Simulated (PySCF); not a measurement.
# The second ionisation energy along the halogens

All values are computed (PySCF 2.14, energy differences of UHF-based or UKS calculations, no spin-orbit coupling). Values in eV. The last column holds reference values (NIST; (s) semi-empirical, (t) theoretical, else measured). Unmarked ones compare directly (S terms, centres of terms, or small fine structure); those marked * lie between the lowest fine-structure levels and include a spin-orbit shift.

```csv
element,configurations,LDA,PBE0,r2SCAN,MP2 (valence),SCS-MP2 (valence),CCSD(T) (valence),reference
"F (aug-cc-pVQZ-DK, spin-free X2C)",[He] 2s2 2p4 → [He] 2s2 2p3,35.267,35.244,35.103,34.741,34.876,34.806,34.950
"Cl (aug-cc-pVQZ-DK, spin-free X2C)",[Ne] 3s2 3p4 → [Ne] 3s2 3p3,23.968,23.828,23.792,23.479,23.587,23.633,23.771
"Br (aug-cc-pVQZ-DK, spin-free X2C)",[Ar] 3d10 4s2 4p4 → [Ar] 3d10 4s2 4p3,21.656,21.381,21.446,21.056,21.149,21.213,21.409
"I (aug-cc-pVQZ-DK3, spin-free X2C)",[Kr] 4d10 5s2 5p4 → [Kr] 4d10 5s2 5p3,19.045,18.743,18.749,18.411,18.496,18.581,18.750
"At (aug-cc-pVQZ-DK3, spin-free X2C)",[Xe] 4f14 5d10 6s2 6p4 → [Xe] 4f14 5d10 6s2 6p3,n/a,n/a,n/a,17.385,17.467,17.544,17.88 ± 0.02 (s) *
```

Problem. Which of these methods has the smallest mean absolute error against the measured values here?

Solution. r2SCAN, with 0.053 eV.

| method | elements | mean error (eV) | mean absolute error (eV) | largest error (eV) |
| --- | --- | --- | --- | --- |
| LDA | 4 | 0.264 | 0.264 | 0.317 |
| PBE0 | 4 | 0.079 | 0.096 | 0.294 |
| r2SCAN | 4 | 0.053 | 0.053 | 0.153 |
| MP2 (valence) | 4 | -0.298 | 0.298 | -0.353 |
| SCS-MP2 (valence) | 4 | -0.193 | 0.193 | -0.260 |
| CCSD(T) (valence) | 4 | -0.162 | 0.162 | -0.195 |

For At a determinant mixes LS terms or the coupling is close to jj, so these rows are model values.

Errors include the incompleteness of the basis and the frozen core.

"Valence" correlates the outer s and p shells and, in groups 3 to 12 and the f block, the outer d or f shell, open or full, or the next shell where the ion has no valence electron left; the wider scheme adds the next inner shell.
